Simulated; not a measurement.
The input (input.yaml):

```yaml
crystal:
  periodic: [false, false, false]
  atoms:
    - { symbol: Sn, position_ang: [0.0, 0.0, 0.0] }
    - { symbol: C, position_ang: [0.0, 0.0, 2.5] }
    - { symbol: H, position_ang: [-0.9996, -0.3092, 2.8705] }
    - { symbol: H, position_ang: [0.7676, -0.7111, 2.8705] }
    - { symbol: H, position_ang: [0.232, 1.0203, 2.8705] }
    - { symbol: H, position_ang: [1.6408, 0.0, -0.5794] }
    - { symbol: H, position_ang: [-0.8195, 1.4198, -0.5794] }
    - { symbol: H, position_ang: [-0.8195, -1.4198, -0.5794] }
    - { symbol: Br, position_ang: [1.5157, 2.2857, 0.9113] }
    - { symbol: H, position_ang: [0.764, 1.1521, 2.219] }
basis:
  gaussian: { orbitals: def2-SVP }
hamiltonian:
  xc: pbe
relax:
  f_tol: 0.15
  max_steps: 25
  restrain:
    - { distance: [0, 8], at: 2.59, k: 30.0 }
    - { distance: [9, 1], at: 1.11, k: 30.0 }
    - { distance: [0, 1], at: 3.35, k: 30.0 }
    - { distance: [9, 8], at: 2.75, k: 30.0 }
```

Run as:

```bash
$ dft run input.yaml --threads 2 --pin off --max-ram 3072MiB --backend cpu --events-out ev --progress --plain --runs-dir out
```

Hardware: 2 threads of Intel(R) Xeon(R) Processor @ 2.50GHz (Skylake/Cascade Lake) (shared host).

Question: Roughly how long does this run take, and how much memory?

Answer: 2.5 min, with a peak of 0.16 GiB, for 20 ionic steps.
